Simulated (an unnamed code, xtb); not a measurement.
Ranking isomers of C4H4F2S

9 gas-phase structures of C4H4F2S, from a drawn sample of its isomers (lower ones may exist). Each was relaxed with GFN2-xTB; where two conformers were screened, the lower at r2SCAN-D4/def2-SVP is listed:

A. `FC1=CS[C@H](F)C1`, a singlet
B. `F/C=C1\SC[C@@H]1F`, a singlet
C. `C=C(C=S)C(F)F`, a singlet
D. `C=C1SCC1(F)F`, a singlet
E. `F[C@@H]1C=CS[C@H]1F`, a singlet
F. `CC(=S)/C(F)=C/F`, a singlet
G. `FC1=CSC[C@@H]1F`, a singlet
H. `FC1(F)CC(=S)C1`, a singlet
I. `FC(F)CC=C=S`, a singlet

Problem. Make a reasoned guess at their ranking by r2SCAN-D4/def2-SVP single-point energy.

Solution. Calculated order at r2SCAN-D4/def2-SVP: A (0.000), E (0.075), G (0.077), H (0.179), D (0.224), I (0.276), C (0.371), F (0.516), B (0.735) eV. Less than 1 kcal/mol parts E and G, so the order within that pair means little.

Energies above the lowest of each column, in eV; the last columns are at B3LYP-D3(BJ)/def2-SVP geometries and were run for some of them only (a dash: not run or not comparable):

```json
{"structure": "A", "GFN2-xTB": "0.000", "HF/STO-3G": "0.000", "r2SCAN-D4/def2-SVP": "0.000", "B3LYP-D3(BJ)/def2-SVP": "0.000", "CCSD(T)/def2-SVP + ΔMP2/def2-TZVPP": "0.022"}
{"structure": "E", "GFN2-xTB": "0.105", "HF/STO-3G": "0.233", "r2SCAN-D4/def2-SVP": "0.075", "B3LYP-D3(BJ)/def2-SVP": "0.052", "CCSD(T)/def2-SVP + ΔMP2/def2-TZVPP": "0.000"}
{"structure": "G", "GFN2-xTB": "0.085", "HF/STO-3G": "0.133", "r2SCAN-D4/def2-SVP": "0.077", "B3LYP-D3(BJ)/def2-SVP": "0.064", "CCSD(T)/def2-SVP + ΔMP2/def2-TZVPP": "0.081"}
{"structure": "H", "GFN2-xTB": "0.290", "HF/STO-3G": "0.881", "r2SCAN-D4/def2-SVP": "0.179", "B3LYP-D3(BJ)/def2-SVP": "0.227", "CCSD(T)/def2-SVP + ΔMP2/def2-TZVPP": "0.355"}
{"structure": "D", "GFN2-xTB": "0.445", "HF/STO-3G": "0.693", "r2SCAN-D4/def2-SVP": "0.224", "B3LYP-D3(BJ)/def2-SVP": "0.239", "CCSD(T)/def2-SVP + ΔMP2/def2-TZVPP": "0.275"}
{"structure": "I", "GFN2-xTB": "0.848", "HF/STO-3G": "1.917", "r2SCAN-D4/def2-SVP": "0.276", "B3LYP-D3(BJ)/def2-SVP": "0.257", "CCSD(T)/def2-SVP + ΔMP2/def2-TZVPP": "–"}
{"structure": "C", "GFN2-xTB": "0.992", "HF/STO-3G": "2.273", "r2SCAN-D4/def2-SVP": "0.371", "B3LYP-D3(BJ)/def2-SVP": "–", "CCSD(T)/def2-SVP + ΔMP2/def2-TZVPP": "–"}
{"structure": "F", "GFN2-xTB": "0.843", "HF/STO-3G": "2.113", "r2SCAN-D4/def2-SVP": "0.516", "B3LYP-D3(BJ)/def2-SVP": "–", "CCSD(T)/def2-SVP + ΔMP2/def2-TZVPP": "–"}
{"structure": "B", "GFN2-xTB": "0.618", "HF/STO-3G": "0.955", "r2SCAN-D4/def2-SVP": "0.735", "B3LYP-D3(BJ)/def2-SVP": "–", "CCSD(T)/def2-SVP + ΔMP2/def2-TZVPP": "–"}
```

CCSD(T)/def2-SVP + ΔMP2/def2-TZVPP has A and E within 1 kcal/mol of each other at the bottom, and every level picks one of them. CCSD(T)/def2-SVP + ΔMP2/def2-TZVPP orders those it was run on as E (0.000), A (0.022), G (0.081), D (0.275), H (0.355) eV. Less than 1 kcal/mol parts E and A, so the order within that pair means little. Flexible structures stand in one conformer each, not always the lowest. Frequencies (GFN2-xTB) were run for A, D, E, G, H alone. The ΔMP2 step shifts differences by up to 0.251 eV, which makes them less sure. ΔMP2 is the change of the MP2 energy from the smaller to the larger basis.

Over these structures GFN2-xTB departs from r2SCAN-D4/def2-SVP by 0.212 eV on average once a common shift is removed. The r2SCAN-D4/def2-SVP energy: about 3.6 s on a shared host (unnamed code).

Hardware for the timed runs behind this: 2 threads of Arm Neoverse V1. The machines were shared with other jobs. The unnamed code was a development build.
